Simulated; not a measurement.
Species: Fl. Configuration: [Rn] 5f14 6d10 7s2 7p2 (a chosen configuration; the ground configuration is not known).

Method: Dirac Kohn-Sham, exchange-only LDA, spin-unpolarised, spherical densities, finite nucleus; open shells fill j = l - 1/2 first; Fermi nuclear charge, rms radius 6.1 fm; computed with a radial shooting solver on a logarithmic mesh with Libxc functionals.

Energy parts (hartree):
total: -49709.5177
kinetic: 72438.4385
electron-nucleus: -139072.4333
Hartree: 17617.1167
exchange: -692.6396

Orbitals (lengths in bohr, moments of r in powers of bohr; <r^-3> diverges for s and p1/2):
| orbital | occ. | eigenvalue (hartree) | <r^-3> | <r^4> | small-component weight |
|---|---|---|---|---|---|
| 1s1/2 | 2 | -7378.199 | - | 5.579e-08 | 2.15e-01 |
| 2s1/2 | 2 | -1512.268 | - | 6.588e-06 | 5.34e-02 |
| 2p1/2 | 2 | -1477.721 | - | 3.364e-06 | 5.43e-02 |
| 2p3/2 | 4 | -1036.748 | 79410 | 0.00001082 | 4.03e-02 |
| 3s1/2 | 2 | -406.7445 | - | 0.0002389 | 1.88e-02 |
| 3p1/2 | 2 | -388.9299 | - | 0.0001903 | 1.90e-02 |
| 3p3/2 | 4 | -282.0049 | 21770 | 0.0004406 | 1.48e-02 |
| 3d3/2 | 4 | -253.1279 | 3953 | 0.0002637 | 1.47e-02 |
| 3d5/2 | 6 | -235.2786 | 2585 | 0.0003247 | 1.38e-02 |
| 4s1/2 | 2 | -117.0695 | - | 0.004481 | 7.37e-03 |
| 4p1/2 | 2 | -108.1511 | - | 0.004269 | 7.32e-03 |
| 4p3/2 | 4 | -77.50695 | 6433 | 0.008762 | 5.70e-03 |
| 4d3/2 | 4 | -63.41641 | 1148 | 0.008232 | 5.47e-03 |
| 4d5/2 | 6 | -58.56738 | 721.9 | 0.009748 | 5.15e-03 |
| 4f5/2 | 6 | -40.08623 | 197.7 | 0.007851 | 4.79e-03 |
| 4f7/2 | 8 | -38.65083 | 178.3 | 0.008491 | 4.66e-03 |
| 5s1/2 | 2 | -30.83369 | - | 0.06390 | 2.83e-03 |
| 5p1/2 | 2 | -26.77291 | - | 0.06889 | 2.73e-03 |
| 5p3/2 | 4 | -17.84788 | 1866 | 0.1401 | 2.07e-03 |
| 5d3/2 | 4 | -11.88319 | 302.6 | 0.1822 | 1.82e-03 |
| 5d5/2 | 6 | -10.63714 | 186.0 | 0.2176 | 1.69e-03 |
| 6s1/2 | 2 | -5.76671 | - | 1.067 | 8.64e-04 |
| 6p1/2 | 2 | -4.25901 | - | 1.387 | 7.70e-04 |
| 5f5/2 | 6 | -3.56139 | 38.62 | 0.4366 | 1.26e-03 |
| 5f7/2 | 8 | -3.29018 | 34.21 | 0.4816 | 1.21e-03 |
| 6p3/2 | 4 | -2.32019 | 379.0 | 3.382 | 5.11e-04 |
| 6d3/2 | 4 | -0.58575 | 40.07 | 11.31 | 3.08e-04 |
| 7s1/2 | 2 | -0.44869 | - | 49.55 | 1.35e-04 |
| 6d5/2 | 6 | -0.42860 | 22.58 | 16.39 | 2.64e-04 |
| 7p1/2 | 2 | -0.15053 | - | 166.9 | 7.80e-05 |
| 7p3/2 | 0 | -0.02970 | 15.37 | 1628 | 2.58e-05 |

The highest occupied level is 7p1/2 at -4.096 eV. The density falls to 0.001 e/bohr^3 at r = 4.50 bohr.

Run time: the calculation behind this took 0.23 s of wall time on one thread (processor not recorded).
